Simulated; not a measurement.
Relaxation of C2H11NOSi2 (17 atoms, charge 0, multiplicity 1), to a largest force component of 0.015 eV/Å in at most 40 steps.

Computed with RKS PBE-D4/6-31G.

```xyz
17
Properties=species:S:1:pos:R:3:forces:R:3
C -2.199 0.081 1.816 -1.77 2.47 0.75
O -1.237 -0.499 1.022 0.91 -1.93 -1.59
C 0.021 0.099 1.237 1.87 0.11 1.71
Si 1.565 -0.666 0.327 -1.87 -0.06 -0.70
Si 1.089 -0.494 -1.951 0.56 -1.72 1.05
N 0.796 1.120 -2.476 -0.59 1.52 -0.06
H -2.304 1.189 1.552 0.09 -0.55 0.41
H -3.162 -0.346 1.576 -0.57 -0.57 -0.08
H -2.030 0.028 2.913 0.21 -0.17 -0.05
H 0.278 0.040 2.346 -0.15 0.14 -0.54
H -0.012 1.159 1.003 -0.05 0.92 -0.19
H 2.769 0.041 0.717 0.92 0.61 0.39
H 1.615 -2.079 0.709 0.23 -0.90 0.26
H -0.128 -1.242 -2.349 -0.46 -0.96 0.04
H 2.246 -0.979 -2.716 0.63 -0.37 -0.52
H 0.812 1.142 -3.474 0.50 0.63 -1.38
H -0.137 1.406 -2.212 -0.46 0.83 0.51
```

Problem. Where does it end, and by what steps?

Solution. The run ended unconverged. Limits of this set-up: no polarisation functions. After 39 steps the energy has fallen by 1.061 eV; H14 moved furthest, 1.78 Å.

```csv
step,energy less start (eV),largest force component (eV/Å),accepted
0,0.0000,2.466,yes
2,-0.8424,0.981,yes
4,-0.9245,0.627,yes
6,-0.9447,0.130,yes
8,-0.9665,0.258,yes
10,-0.9854,0.309,yes
12,-1.0135,0.102,yes
14,-1.0204,0.075,yes
16,-1.0250,0.088,yes
18,-1.0272,0.082,yes
20,-1.0290,0.033,yes
22,-1.0312,0.112,yes
24,-1.0365,0.159,yes
26,-1.0408,0.156,yes
28,-1.0475,0.091,yes
30,-1.0511,0.208,no
32,-1.0552,0.098,yes
34,-1.0572,0.098,yes
36,-1.0598,0.040,yes
38,-1.0607,0.027,yes
39,-1.0605,0.072,no
```

```xyz
17
Properties=species:S:1:pos:R:3
C -2.076 0.700 1.435
O -1.047 -0.066 0.735
C 0.296 0.172 1.292
Si 1.516 -0.984 0.312
Si 1.309 -0.463 -1.993
N -0.298 0.279 -2.101
H -1.892 1.790 1.355
H -3.030 0.448 0.949
H -2.118 0.419 2.505
H 0.307 -0.069 2.375
H 0.583 1.238 1.172
H 2.915 -0.719 0.846
H 1.167 -2.423 0.631
H 1.513 -1.719 -2.839
H 2.427 0.490 -2.408
H -0.695 0.663 -2.952
H -0.897 0.244 -1.273
```

Time of the run: 3.8 min on 1 thread of Arm Neoverse V2, with other jobs on the host, peak memory 0.15 GiB.
